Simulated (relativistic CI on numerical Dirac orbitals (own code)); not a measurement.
**Hs⁶¹⁺: q coefficients and field-shift factors**

These numbers are calculated, not measured: Dirac-Coulomb-Breit CI, orbitals from a KLI potential per configuration, derivatives by finite differences, unscaled Slater integrals, QED left out (own radial code, finite nucleus).

Configuration list (outside the closed core [Ar] 3d10): 4s2 4p6 4d10 4f, 4s2 4p6 4d9 4f2, 4s2 4p5 4d10 4f2, 4s2 4p6 4d10 5s, 4s2 4p6 4d10 5p, 4s 4p6 4d10 4f2, 4s2 4p6 4d9 4f 5s, 4s2 4p6 4d10 5d. Levels of other configurations are missing.

With x = (α/α₀)² − 1 an excitation energy changes as ω = ω₀ + qx; K = 2q/ω₀ is the relative enhancement. Terms are leading LS components, so labels can repeat. The field-shift factor is F = δν/δ⟨r²⟩ for the transition from the lowest level.

Lowest level 4s2 4p6 4d10 4f 2F°_5/2.

```
                  Level  ω₀ (cm⁻¹)  q (cm⁻¹)       K  F (GHz/fm²)
4s2 4p6 4d10 4f 2F°_7/2     307967    286800    1.86         81.2
 4s2 4p6 4d9 4f2 4F_5/2    2938901     30500  0.0208          377
 4s2 4p6 4d9 4f2 4F_3/2    2943017     41100  0.0279          377
 4s2 4p6 4d9 4f2 4G_7/2    2975115     32930  0.0221          379
4s2 4p6 4d9 4f2 2K_13/2    2990599     18780  0.0126          378
 4s2 4p6 4d9 4f2 4H_9/2    3012275     25130  0.0167          378
 4s2 4p6 4d9 4f2 2D_5/2    3028096     35120  0.0232          383
4s2 4p6 4d9 4f2 4I_11/2    3029759     22030  0.0145          380
 4s2 4p6 4d9 4f2 4D_3/2    3066398     40460  0.0264          385
 4s2 4p6 4d9 4f2 4G_7/2    3067039     29430  0.0192          384
 4s2 4p6 4d9 4f2 4P_1/2    3092614     41710   0.027          381
 4s2 4p6 4d9 4f2 2H_9/2    3099457     27570  0.0178          385
 4s2 4p6 4d9 4f2 2D_5/2    3215395     49980  0.0311          393
```

At this charge energies of transitions that change n are usually good to better than 1 %, and those within a shell (Δn = 0) to a few per cent.
